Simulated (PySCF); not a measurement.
## NQR parameters of SMILES C[Se@@](=O)CO[SiH3], C₂H₈O₂SeSi

Geometry:
```tsv
atom	x (Å)	y (Å)	z (Å)
C1	-2.522	0.135	0.128
Se2	-0.691	0.811	-0.102
O3	-0.483	1.747	1.180
C4	0.154	-0.921	0.446
O5	1.476	-0.994	0.135
Si6	2.540	0.244	0.190
H7	-3.184	0.995	0.046
H8	-2.760	-0.599	-0.634
H9	-2.597	-0.287	1.129
H10	-0.013	-0.949	1.534
H11	-0.385	-1.739	-0.042
H12	2.677	0.771	1.546
H13	2.104	1.303	-0.732
H14	3.684	-0.518	-0.285
```

[PySCF integrals, density fitting: field gradients with picture change; PBE0/pcSseg-1 (x2c-TZVPall-2c with s functions decontracted on Se), 2c X2C, spin–orbit coupling included (SNSO), isolated molecule, Gaussian nuclear model, GFN2-xTB geometry] The geometry comes from tight binding; its bonds to heavy atoms can be off by up to a tenth of an ångström.

Quadrupole moments (barn): 17O -0.02558.

Task: Give Vzz, the asymmetry η and eQq/h.

Result: 
```json
{"nucleus": "17O", "atoms": "O3", "Vzz (au)": "1.875", "η": "0.31", "eQq/h (MHz)": "-11.27"}
{"nucleus": "17O", "atoms": "O5", "Vzz (au)": "1.674", "η": "0.47", "eQq/h (MHz)": "-10.06"}
```

Task: What do the heavy atoms' gradients become without picture change?

Result: 
```
atoms  with picture change  without
  Se2               -3.535   -3.653
```

Vzz in au. Without picture change the untransformed operator acts on decoupled orbitals, whose amplitude near the nucleus is too large.

The PySCF run behind this (14 atoms in its input) took 4.6 min of wall time on one thread of Arm Neoverse N1, with a peak memory of 1.2 GiB. The host was shared with other jobs, which can slow a run.
